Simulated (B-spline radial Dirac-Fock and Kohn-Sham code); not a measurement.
**Core-level shifts of lawrencium with charge state**

Level of theory: multi-electron Dirac-Fock with separately optimised hole states, Breit and Lamb-shift corrections added in first order; a radial finite-basis atomic code. Each ion is free and in its tabulated ground configuration. Electron correlation is not included.

Reference: Lr⁹⁵⁺, [He] 2s2 2p4, with K 165332.1 eV. Shifts from it, in eV (a dash: the subshell is empty, belongs to an open shell averaged over j, or its hole state is left out as unreliable):

```tsv
ion	configuration	K
Lr⁹⁶⁺	[He] 2s2 2p3	+792.7
Lr⁹⁷⁺	[He] 2s2 2p2	+1592.2
Lr⁹⁸⁺	[He] 2s2 2p1	+2398.5
Lr⁹⁹⁺	[He] 2s2	+3211.5
Lr¹⁰⁰⁺	[He] 2s1	–
Lr¹⁰¹⁺	1s2	+4779.5
Lr¹⁰²⁺	1s1	+7590.9
```

Values without a named source are computed, but for edge energies of neutral atoms, which are taken from tables.
